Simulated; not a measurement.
Species: the neodymium ion Nd4+. Configuration: [Xe] 4f2 (the NIST ground configuration). All-electron calculation, Dirac Kohn-Sham, PBE, spin-unpolarised, spherical densities, point nucleus; open shells are shared between the two j in proportion to 2j + 1; speed of light set to 171.295 atomic units (1.25 times the physical value, a model run). Program: a radial shooting solver on a logarithmic mesh with Libxc functionals.

Spin-orbit splittings of the eigenvalues, e(l+1/2) - e(l-1/2), with zeta = 2 splitting/(2l+1) and mean radii in bohr:

| shell | occ. | splitting (eV) | zeta (eV) | <r> j=l-1/2 | <r> j=l+1/2 |
|---|---|---|---|---|---|
| 2p | 6 | 317.8 | 211.8 | 0.08703 | 0.09106 |
| 3p | 6 | 63.20 | 42.14 | 0.2615 | 0.2693 |
| 3d | 10 | 14.33 | 5.732 | 0.2406 | 0.2430 |
| 4p | 6 | 13.88 | 9.253 | 0.6324 | 0.6495 |
| 4d | 10 | 2.617 | 1.047 | 0.6932 | 0.6992 |
| 4f | 2 | 0.3420 | 0.09772 | 0.8850 | 0.8894 |
| 5p | 6 | 2.296 | 1.531 | 1.559 | 1.600 |

The calculation behind this needed 0.2 s on one thread (processor not recorded).
